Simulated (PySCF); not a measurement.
Geometry (Å), atoms numbered from 1 in this order:
```xyz
4

Au    0.0290   -0.0171   -0.6155
C    -0.0154   -0.0259    1.3102
O    -0.0311   -0.0343    2.4411
I     0.1008   -0.0132   -3.1661
```

Geometry: PBE0-D3(BJ)/def2-SVP; GIAO absolute shieldings from PySCF, gas phase, scalar relativity only through the core potential, averaged over equivalent atoms.

At PBE0/pcSseg-1 (def2-TZVP on Au, def2-TZVP on I) (124 basis functions, 7.9 s wall time on 1 thread of an Intel Xeon 6975P-C, shared host):
| atoms | σ (ppm) |
| --- | --- |
| C2 | 25.7 |
| O3 | -8.2 |

Question: Predict the values at B3LYP/pcSseg-1 (def2-TZVP on Au, def2-TZVP on I) on the same geometry.

Answer: 
```tsv
atoms	σ at B3LYP/pcSseg-1 (def2-TZVP on Au, def2-TZVP on I)	change
C2	23.8	-1.9
O3	-6.6	+1.6
```

The largest change is at C2 (carbon bonded to Au, O). Cost: 124 basis functions, 5.7 s wall time on 1 thread of an Intel Xeon 6975P-C, shared host.

Au, I is described by an effective core potential, so it has no shielding of its own here; spin–orbit effects on the atoms bonded to it, which can be large, are absent, and the values of these neighbours are rough.
